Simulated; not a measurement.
```yaml
crystal:
  periodic: [false, false, false]
  atoms:
    - {symbol: Be, position_ang: [0.004523, -0.058736, 0.008148]}
    - {symbol: O, position_ang: [0.073335, -0.784281, 1.091751]}
    - {symbol: C, position_ang: [0.110646, -1.590317, 2.280655]}
    - {symbol: H, position_ang: [-0.689486, -2.403046, 2.332059]}
    - {symbol: H, position_ang: [0.003943, -0.986504, 3.203363]}
    - {symbol: H, position_ang: [1.071097, -2.158851, 2.304928]}
    - {symbol: O, position_ang: [-0.044826, 0.775072, -1.127269]}
    - {symbol: C, position_ang: [-0.156670, 1.620117, -2.262406]}
    - {symbol: H, position_ang: [-1.046038, 2.193096, -2.300247]}
    - {symbol: H, position_ang: [-0.011883, 1.062737, -3.196151]}
    - {symbol: H, position_ang: [0.805685, 2.348064, -2.274612]}
basis:
  gaussian: {orbitals: STO-3G}
magnetization: {spin_polarized: true, initial_magnetization: 0}
hamiltonian: {xc: {name: SPW92}}
scf: {lower_state_search: off}
output: {forces: true}
```

```sh
$ dft run in.yaml --threads 4 --pin off --events-out ev --progress --plain --max-ram 3916MiB
```

It prints (some lines left out):

```
Functional definition: SPW92
433 factors; integrals over basis functions are off by at most 6.3e-4 eV
mean field evaluation 1: about -6525.6616 eV, gradient 9.6e0 eV
mean field evaluation 2: about -6525.3712 eV, gradient 1.3e1 eV
mean field evaluation 4: about -6526.2271 eV, gradient 1.2e0 eV
mean field evaluation 8: about -6526.0928 eV, gradient 2.5e-2 eV
mean field evaluation 16: about -6526.0928 eV, gradient 1.6e-6 eV
a density is far from that of the atoms, so the factors are made again for it
452 factors; integrals over basis functions are off by at most 2.7e-5 eV
mean field -6526.09263759 eV, -239.8294808869 hartree, gradient 1.6e-6 eV, S^2 0.000000; 0 other end points of the search recorded, 0 dependent functions left out
reference -6526.09266710 eV, -239.8294819716 hartree; 19, 19 occupied and 12, 12 virtual orbitals, 452 factors
Total energy: -6526.09266710 eV, -239.8294819716 hartree
Atom 0 at     0.004523    -0.058736     0.008148 Å, force    -0.304922     2.923727    -4.087998 eV/Å
Atom 1 at     0.073335    -0.784281     1.091751 Å, force    -0.126330    -2.410379     3.571852 eV/Å
Atom 2 at     0.110646    -1.590317     2.280655 Å, force    -0.258463    -0.550718    -1.225596 eV/Å
Atom 3 at    -0.689486    -2.403046     2.332059 Å, force     0.326454     0.926096    -0.451007 eV/Å
Atom 4 at     0.003943    -0.986504     3.203363 Å, force     0.126837     0.292920     0.054787 eV/Å
Atom 5 at     1.071097    -2.158851     2.304928 Å, force     0.091110     0.279259     0.179177 eV/Å
Atom 6 at    -0.044826     0.775072    -1.127269 Å, force    -0.328026    -0.825299     1.079134 eV/Å
Atom 7 at    -0.156670     1.620117    -2.262406 Å, force     5.233335    -0.171229     1.296965 eV/Å
Atom 8 at    -1.046038     2.193096    -2.300247 Å, force    -2.026408     1.251455     0.054086 eV/Å
Atom 9 at    -0.011883     1.062737    -3.196151 Å, force    -0.401024    -0.598363    -0.615543 eV/Å
Atom 10 at     0.805685     2.348064    -2.274612 Å, force    -2.332562    -1.117470     0.144142 eV/Å
Dipole moment:    -0.004959    -0.068354     0.086427 e Å
Checks for a lower state left out: stability, starts, cluster_reference, orbital_swaps, neighbouring_geometries, increment
```

It took 0.5 s on 4 threads of Arm Neoverse V1 on a shared host.
